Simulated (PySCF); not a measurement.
**Removal energies of Ra⁷⁸⁺ from EOM-IP-GCCSD**

Reference: closed-shell Ra⁷⁸⁺, [Ne]; one electron is removed. Calculated with PySCF 2.14, two-component X2C-1e with screened spin-orbit coupling, an even-tempered Gaussian basis (16 s from 17 bohr⁻², ratio 2.6; 14 p from 22 bohr⁻², ratio 2.6; 6 d from 23 bohr⁻², ratio 2.8; 3 f from 470 bohr⁻², ratio 2.8); frozen 1s2; the 50 highest virtual spinors dropped; of the others 52 kept and the rest restored at second order. No Breit or QED terms. Binding energies in eV.

```json
{"level": "2s1/2", "Koopmans": "26742.6", "second order": "26738.7", "EOM-CCSD": "26738.7"}
{"level": "2p1/2", "Koopmans": "26110.1", "second order": "26106.6", "EOM-CCSD": "26106.7"}
{"level": "2p3/2", "Koopmans": "22933.3", "second order": "22931.5", "EOM-CCSD": "22931.5"}
```

For comparison, the ionisation energy of Ra⁷⁸⁺ is 22900 ± 120 eV (theoretical estimate listed by NIST; NIST Atomic Spectra Database, ionization energies).
